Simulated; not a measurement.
One change: `F[SiH2]C(F)[SiH3]` becomes `FC([SiH3])S`.

PBE0-D4/def2-TZVP geometries, multiplicity 1. Each molecule was computed in one conformer, which needn't be the lowest.

```csv
property,`F[SiH2]C(F)[SiH3]`
LUMO energy (PBE/def2-TZVPP) / eV,-1.48
HOMO energy (PBE/def2-TZVPP) / eV,-7.10
HOMO–LUMO gap (PBE/def2-TZVPP) / eV,5.62
size of the dipole moment (B3LYP/def2-TZVPP) / D,0.43
HOMO–LUMO gap (ωB97M-V/def2-TZVPP) / eV,12.06
size of the dipole moment (ωB97M-V/def2-TZVPP) / D,0.44
```

Question: What does the change do to each property? (Best estimate.)

Answer: Computed: 
```csv
property,`FC([SiH3])S`,shift
LUMO energy (PBE/def2-TZVPP) / eV,-1.08,0.40
HOMO energy (PBE/def2-TZVPP) / eV,-6.33,0.77
HOMO–LUMO gap (PBE/def2-TZVPP) / eV,5.25,-0.37
size of the dipole moment (B3LYP/def2-TZVPP) / D,1.47,1.04
HOMO–LUMO gap (ωB97M-V/def2-TZVPP) / eV,11.34,-0.72
size of the dipole moment (ωB97M-V/def2-TZVPP) / D,1.48,1.04
```

With PBE0 the HOMO rises by 0.97 eV and the LUMO rises by 0.33 eV, so the gap narrows by about 0.64 eV. PBE moves the HOMO by 0.77 eV and ωB97M-V by 0.98 eV. Dipoles are sizes alone; their direction can turn.

B3LYP here is the variant with VWN-RPA as its local correlation; programs differ in this.

Positive LUMOs are unbound, so they and the gaps depend on the basis.

Wall-clock times of runs on species here (9 to 11 atoms): PBE0-D4/def2-TZVPP single point (2 runs), 3.3 to 3.6 s each on 2 to 4 threads; B97M-V/def2-TZVPP single point, 12 s on 2 threads; PBE0-D4/def2-TZVP relaxation (2 runs), 26 to 35 s each on 2 to 4 threads; PBE0-D4/def2-TZVP vibrational analysis, 2.3 min on 2 threads. The processor was Arm Neoverse V1. The hosts were shared, and the program was a development build.
